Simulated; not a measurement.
Reactions of `C[SiH]1N=C1N`.

Isolated molecules relaxed with PBE0-D4/def2-TZVP; ΔE leaves out vibrations. CBS: MP2 limit from def2 TZ/QZ plus the TZ coupled-cluster correction, frozen cores. This one scheme is used for every species, atoms too. Double bonds are as drawn, so ΔE can hold a change between cis and trans. Functionals use def2-TZVPP. No spin–orbit coupling; open shells (•) take unrestricted orbitals. Spin–orbit coupling would lower the free atoms: a little for C, Si. Bonds to Ge are less sure, by a few kJ/mol each and by 10 to 20 or more in all where they break to atoms, as the def2 sets lack core-valence functions. Scalar relativity is left out up to krypton. Each species was taken in one conformer, which may not be the lowest.

```
                                                                         reaction  PBE0-D4 (kJ/mol)  MP2/CBS(def2) (kJ/mol)  CCSD(T)/CBS(def2) (kJ/mol)
                                      `C[SiH]1N=C1N` + H–F → `C[SiH]1N=C1F` + NH₃                56                      64                          54
                                                 `C[SiH]1N=C1N` → `C1=NC[SiH2]N1`               -77                     -74                         -80
                                        `C[SiH]1N=C1N` → 2 C• + 6 H• + 2 N• + Si•              4182                    4222                        4143
                                `C[SiH]1N=C1N` + SiH₄ → `NC1=N[SiH]1[SiH3]` + CH₄               -13                      -1                          -5
                                               `C[SiH]1N=C1N` → `C/N=C1\N[SiH2]1`               107                     114                         109
                                        `C[SiH]1N=C1N` + H₂ → `C[SiH]1C=N1` + NH₃                 0                      -5                         -15
`C[SiH]1N=C1N` + `FC#[C][GeH2][SiH3]` → `NC1=N[SiH]1[SiH3]` + `[CH3][GeH2][C]#CF`                25                      27                          25
                                                `C[SiH]1N=C1N` → `C=N/C=N/[SiH3]`                60                      59                          41
                                      `C[SiH]1N=C1N` + H₂S → `NC1=N[SiH]1S` + CH₄               -71                     -73                         -68
                                                 `C[SiH]1N=C1N` → `NC1N=C1[SiH3]`               162                     160                         152
```

Largest T1 diagnostic: 0.016, for `NC1=N[SiH]1[SiH3]`.

Wall times of runs on species here (2 to 11 atoms): PBE0-D4/def2-TZVPP single point (17 runs), 0.05 to 4.3 s each; PBE0-D4/def2-TZVP relaxation (17 runs), 0.15 to 60 s each; PBE0-D4/def2-TZVP vibrational analysis (12 runs), 0.15 s to 9.3 min each; CCSD(T)/def2-TZVPP single point (17 runs), 0.1 s to 4 min each. They ran on 2 to 4 threads of various AMD EPYC, Arm Neoverse and Intel Xeon processors (where recorded). Some hosts were shared with other jobs. The program was a development build.
